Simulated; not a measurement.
Values are calculated unless marked as measured or tabulated.
All-electron atom: Si2+ in [Ne] 3s1 3d1 (not the ground configuration).

Level of theory: scalar-relativistic Kohn-Sham, r2SCAN, spin-polarised, spherical densities, finite nucleus; open shells are filled with parallel spins first; meta-GGA in the generalised Kohn-Sham scheme; Fermi nuclear charge, rms radius 3.1224 fm (a radial shooting solver on a logarithmic mesh with Libxc functionals).

Energy parts (hartree):
| part | energy |
|---|---|
| total | -288.44963 |
| kinetic | 289.22647 |
| electron-nucleus | -678.06820 |
| Hartree | 120.55997 |
| exchange-correlation | -20.16786 |

Orbitals (lengths in bohr, moments of r in powers of bohr; r(90%) holds 90 % of the orbital's charge):
| orbital | occ. | eigenvalue (hartree) | <r^2> | <r^4> | <r> | r(90%) |
|---|---|---|---|---|---|---|
| 1s up | 1 | -67.03425 | 0.01667 | 0.0007225 | 0.1112 | 0.199 |
| 1s down | 1 | -67.02831 | 0.01668 | 0.0007226 | 0.1113 | 0.199 |
| 2s up | 1 | -6.21125 | 0.3800 | 0.2664 | 0.5642 | 0.888 |
| 2s down | 1 | -6.20226 | 0.3796 | 0.2639 | 0.5641 | 0.888 |
| 2p up | 3 | -4.53003 | 0.3594 | 0.2866 | 0.5342 | 0.896 |
| 2p down | 3 | -4.51785 | 0.3560 | 0.2766 | 0.5325 | 0.892 |
| 3s up | 1 | -1.17308 | 4.224 | 27.76 | 1.925 | 2.85 |
| 3p up | 0 | -0.85484 | 5.428 | 47.50 | 2.170 | 3.27 |
| 3d up | 1 | -0.45630 | 9.426 | 155.4 | 2.833 | 4.42 |
| 4s up | 0 | -0.39069 | 22.83 | 737.7 | 4.512 | 6.42 |

The highest occupied level is 3d up at -12.417 eV. The configuration is held as typed, so some empty levels lie below it. Spin moment in Bohr magnetons: 2.

Cost: the run behind this took 0.12 s on one thread (processor not recorded).
